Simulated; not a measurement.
Task: The oganesson ion Og27+ is in [Hg] 5f(5/2: 6, 7/2: 5). All-electron calculation, Dirac Kohn-Sham, PBE, spin-unpolarised, spherical densities, finite nucleus; Fermi nuclear charge, rms radius of each element as measured or else 0.836 A^(1/3) + 0.57 fm. Program: a radial shooting solver on a logarithmic mesh with Libxc functionals. Sub-shells are occupied by j as written (lower j first in brackets). One electron is removed from 5f7/2, 5d5/2, 6s1/2, 5f5/2 in turn, with full relaxation. Which removal costs least, and what does each cost?

Result: 5f7/2 769.55 eV; 5f5/2 781.43 eV; 6s1/2 805.31 eV; 5d5/2 1003.1 eV. The 5f7/2 electron leaves first.

Timing: 5 timed runs behind this took 0.19 to 0.23 s of wall time each (median 0.2 s), on one thread (processor not recorded).
